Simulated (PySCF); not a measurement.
## Correlation energy of Cu⁻ (copper, charge -1)

[Ar] 3d10 4s2, closed-shell 1S. All numbers are calculated (PySCF 2.14, the spin-free X2C one-electron Hamiltonian (Gaussian nucleus), in aug-cc-pVDZ-DK). Frozen: [Ar]; 12 electrons correlated.

```tsv
level	correlation energy (mhartree)
CCSD	-438.23
(T)	-22.45
CCSD(T)	-460.68
```

Diagnostics: T1 = 0.052, D1 = 0.1541, largest double amplitude 0.087.

T1 exceeds 0.03, a sign that the reference determinant is poor.

Cost of the coupled-cluster step: roughly 1.3 core-seconds, for 12 correlated electrons.
